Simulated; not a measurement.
Reactions of F2H4Si2 (`F[SiH2][SiH2]F`).

Program: an electronic-structure code. Geometries: PBE0-D4/def2-TZVP. ΔE: electronic, gas phase. CCSD(T)/CBS is the MP2 limit (def2-TZVPP, def2-QZVPP) plus CCSD(T) − MP2 in def2-TZVPP, frozen cores. Small cases extrapolate CCSD(T) itself. DFT in def2-TZVPP. B3LYP here is the variant with VWN-RPA as its local correlation; programs differ in this. Each species was taken in one conformer, which may not be the lowest.

| reaction | B3LYP-D4 (kcal/mol) | B2PLYP (kcal/mol) | CCSD(T)/CBS(def2) (kcal/mol) |
| --- | --- | --- | --- |
| `F[SiH2][SiH2]F` + `O[SiH3]` → `O[SiH2][SiH2][SiH2]F` + H–F | 27.2 | 29.7 | 26.4 |
| `F[SiH2][SiH2]F` + `C[SiH3]` → `C[SiH2][SiH2][SiH2]F` + H–F | 26.0 | 28.6 | 25.0 |
| `F[SiH2][SiH2]F` + H–F → `F[SiH2]F` + `F[SiH3]` | -40.3 | -42.9 | -41.0 |
| `F[SiH2][SiH2]F` + `CN[SiH2]F` → `CN([SiH2]F)[SiH2]F` + `F[SiH3]` | -21.0 | -21.8 | -22.7 |
| `F[SiH2][SiH2]F` + `BC(=C)S` → `BC(=C)S[SiH2]F` + `F[SiH3]` | -18.2 | -18.7 | -19.5 |

Largest T1 diagnostic: 0.013, for `O[SiH2][SiH2][SiH2]F`.

Extrapolated directly: `F[SiH2][SiH2]F` + H–F → `F[SiH2]F` + `F[SiH3]`.

Wall-clock times of runs on species here: PBE0-D4/def2-TZVP relaxation (12 runs), 0.76 s to 2.1 min each. They ran on 2 to 4 threads of AMD EPYC 7R13 or Arm Neoverse V2 (where recorded), plus one NVIDIA H100 GPU for 2 of the runs. Some shared hosts and GPUs; development build.
